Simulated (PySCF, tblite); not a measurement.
Isomers of C6H10N2Si, one GFN2-xTB conformer each. Single-point energies are computed at PBE0/pcSseg-1 (PySCF, gas phase, no added dispersion term), electronic only.

| SMILES | GFN2-xTB relative energy (kJ/mol) |
| --- | --- |
| C[Si@@H](C#N)N[C@@H]1[C@@H]2C[C@@H]21 | 246.1 |
| CN(C)[C@@H]1C=C[Si@@H]1C#N | 285.3 |
| CN[C@@H]1[SiH2][C@@]12C[C@@H]2C#N | 272.9 |
| CN[C@@H]1[SiH2][C@]12C[C@@H]2C#N | 279.4 |
| CC#CCNC[SiH2]C#N | 293.7 |
| c1nc(C2C[SiH2]C2)c[nH]1 | 0.0 |
| N#CC[Si@H]1CC=NCC1 | 123.5 |
| C#C[C@](C)(CC#N)N[SiH3] | 158.9 |
| C#C[Si@@]1(NC)C=CCN1 | 166.4 |

Conformers: `[CH3:1][Si@@H:2]([C:3]#[N:4])[NH:5][C@@H:6]1[C@@H:7]2[CH2:8][C@H:9]12` with C1–Si2–N5–C6 -44°, Si2–N5–C6–C7 133°; `[CH3:1][N:2]([CH3:3])[C@@H:4]1[CH:5]=[CH:6][Si@@H:7]1[C:8]#[N:9]` with C1–N2–C4–C5 -62°; `[CH3:1][NH:2][C@@H:3]1[SiH2:4][C@@:5]12[CH2:6][C@@H:7]2[C:8]#[N:9]` with C1–N2–C3–Si4 -83°; `[CH3:1][NH:2][C@@H:3]1[SiH2:4][C@:5]12[CH2:6][C@@H:7]2[C:8]#[N:9]` with C1–N2–C3–Si4 -91°; `[CH3:1][C:2]#[C:3][CH2:4][NH:5][CH2:6][SiH2:7][C:8]#[N:9]` with C3–C4–N5–C6 176°, C4–N5–C6–Si7 175°, N5–C6–Si7–C8 65°; `[cH:1]1[n:2][c:3]([CH:4]2[CH2:5][SiH2:6][CH2:7]2)[cH:8][nH:9]1` with N2–C3–C4–C5 54°, C3–C4–C5–Si6 -97°, C4–C5–Si6–C7 -15°, C5–Si6–C7–C4 15°, C3–C4–C7–Si6 97°; `[N:1]#[C:2][CH2:3][Si@H:4]1[CH2:5][CH:6]=[N:7][CH2:8][CH2:9]1` with C2–C3–Si4–C5 64°, C3–Si4–C5–C6 86°, Si4–C5–C6–N7 46°, C6–N7–C8–C9 -59°, N7–C8–C9–Si4 58°; `[CH:1]#[C:2][C@:3]([CH3:4])([CH2:5][C:6]#[N:7])[NH:8][SiH3:9]` with C2–C3–C5–C6 180°, C2–C3–N8–Si9 38°; `[CH:1]#[C:2][Si@@:3]1([NH:4][CH3:5])[CH:6]=[CH:7][CH2:8][NH:9]1` with C2–Si3–N4–C5 -34°.

Problem. What does PBE0/pcSseg-1 give for the same structures?

Solution. 
| SMILES | PBE0/pcSseg-1 E (Eh) | PBE0/pcSseg-1 (kJ/mol) | GFN2-xTB (kJ/mol) | point group |
| --- | --- | --- | --- | --- |
| N#CC[Si@H]1CC=NCC1 | -633.05366 | 0.0 | 123.5 | C1 |
| c1nc(C2C[SiH2]C2)c[nH]1 | -633.05225 | 3.7 | 0.0 | Cs |
| C#C[Si@@]1(NC)C=CCN1 | -633.04297 | 28.1 | 166.4 | C1 |
| C[Si@@H](C#N)N[C@@H]1[C@@H]2C[C@@H]21 | -633.02033 | 87.5 | 246.1 | C1 |
| CN(C)[C@@H]1C=C[Si@@H]1C#N | -632.99728 | 148.0 | 285.3 | C1 |
| C#C[C@](C)(CC#N)N[SiH3] | -632.98428 | 182.2 | 158.9 | C1 |
| CC#CCNC[SiH2]C#N | -632.98047 | 192.1 | 293.7 | C1 |
| CN[C@@H]1[SiH2][C@]12C[C@@H]2C#N | -632.96410 | 235.1 | 279.4 | C1 |
| CN[C@@H]1[SiH2][C@@]12C[C@@H]2C#N | -632.96381 | 235.9 | 272.9 | C1 |

GFN2-xTB puts c1nc(C2C[SiH2]C2)c[nH]1 lowest instead; measured from each level's own lowest isomer, the values differ by up to 158.6 kJ/mol (C[Si@@H](C#N)N[C@@H]1[C@@H]2C[C@@H]21: 246.1 against 87.5). As drawn, the lowest has a C=N bond, which the highest lacks; the highest has a three-membered ring and an N–H bond, which the lowest lacks. Neighbours about 10 kJ/mol apart or less (N#CC[Si@H]1CC=NCC1 and c1nc(C2C[SiH2]C2)c[nH]1; C#C[C@](C)(CC#N)N[SiH3] and CC#CCNC[SiH2]C#N; CN[C@@H]1[SiH2][C@]12C[C@@H]2C#N and CN[C@@H]1[SiH2][C@@]12C[C@@H]2C#N) can change places with a better method, another conformer or zero-point energy. CN[C@@H]1[SiH2][C@]12C[C@@H]2C#N and CN[C@@H]1[SiH2][C@@]12C[C@@H]2C#N are stereoisomers, 0.8 kJ/mol apart in the conformers taken.

Problem. Which frontier levels, dipoles and rotational constants go with these structures?

Solution. 
```json
{"SMILES": "N#CC[Si@H]1CC=NCC1", "HOMO (eV, PBE0/pcSseg-1)": "-7.06", "LUMO (eV)": "-0.33", "dipole (D)": "3.25", "A, B, C (MHz)": "2954, 855.3, 749.6"}
{"SMILES": "c1nc(C2C[SiH2]C2)c[nH]1", "HOMO (eV, PBE0/pcSseg-1)": "-6.46", "LUMO (eV)": "0.76", "dipole (D)": "3.94", "A, B, C (MHz)": "3462, 944.1, 857.9"}
{"SMILES": "C#C[Si@@]1(NC)C=CCN1", "HOMO (eV, PBE0/pcSseg-1)": "-6.40", "LUMO (eV)": "-0.12", "dipole (D)": "1.24", "A, B, C (MHz)": "2035, 1078, 887.3"}
{"SMILES": "C[Si@@H](C#N)N[C@@H]1[C@@H]2C[C@@H]21", "HOMO (eV, PBE0/pcSseg-1)": "-7.43", "LUMO (eV)": "-0.09", "dipole (D)": "4.38", "A, B, C (MHz)": "2788, 825.3, 745.7"}
{"SMILES": "CN(C)[C@@H]1C=C[Si@@H]1C#N", "HOMO (eV, PBE0/pcSseg-1)": "-6.41", "LUMO (eV)": "-1.00", "dipole (D)": "4.17", "A, B, C (MHz)": "1834, 1188, 849.4"}
{"SMILES": "C#C[C@](C)(CC#N)N[SiH3]", "HOMO (eV, PBE0/pcSseg-1)": "-7.29", "LUMO (eV)": "0.03", "dipole (D)": "3.23", "A, B, C (MHz)": "1678, 1126, 831.9"}
{"SMILES": "CC#CCNC[SiH2]C#N", "HOMO (eV, PBE0/pcSseg-1)": "-6.86", "LUMO (eV)": "-0.41", "dipole (D)": "3.46", "A, B, C (MHz)": "2393, 497.4, 433.8"}
{"SMILES": "CN[C@@H]1[SiH2][C@]12C[C@@H]2C#N", "HOMO (eV, PBE0/pcSseg-1)": "-6.41", "LUMO (eV)": "-0.28", "dipole (D)": "3.65", "A, B, C (MHz)": "1885, 1023, 802.6"}
{"SMILES": "CN[C@@H]1[SiH2][C@@]12C[C@@H]2C#N", "HOMO (eV, PBE0/pcSseg-1)": "-6.15", "LUMO (eV)": "-0.16", "dipole (D)": "4.26", "A, B, C (MHz)": "2182, 863.7, 803.5"}
```

Problem. What happens when harmonic zero-point energies from GFN2-xTB frequencies are added?

Solution. 
| SMILES | ZPE (kJ/mol) | electronic (kJ/mol) | with ZPE (kJ/mol) |
| --- | --- | --- | --- |
| N#CC[Si@H]1CC=NCC1 | 386.9 | 0.0 | 0.0 |
| c1nc(C2C[SiH2]C2)c[nH]1 | 387.6 | 3.7 | 4.4 |
| C#C[Si@@]1(NC)C=CCN1 | 387.8 | 28.1 | 29.0 |
| C[Si@@H](C#N)N[C@@H]1[C@@H]2C[C@@H]21 | 381.5 | 87.5 | 82.1 |
| CN(C)[C@@H]1C=C[Si@@H]1C#N | 382.0 | 148.0 | 143.1 |
| C#C[C@](C)(CC#N)N[SiH3] | 365.4 | 182.2 | 160.7 |
| CC#CCNC[SiH2]C#N | 371.6 | 192.1 | 176.9 |
| CN[C@@H]1[SiH2][C@]12C[C@@H]2C#N | 379.0 | 235.1 | 227.2 |
| CN[C@@H]1[SiH2][C@@]12C[C@@H]2C#N | 380.0 | 235.9 | 229.1 |

The zero-point energies span 22.4 kJ/mol. The order is unchanged.

Wall times with 19 atoms in the input: PBE0/pcSseg-1 NMR shielding in PySCF (9 runs), 54 s to 2.4 min each. They ran on one thread of various Arm Neoverse and Intel Xeon processors. The times give a sense of scale. The hosts were shared with other jobs, which can slow a run.
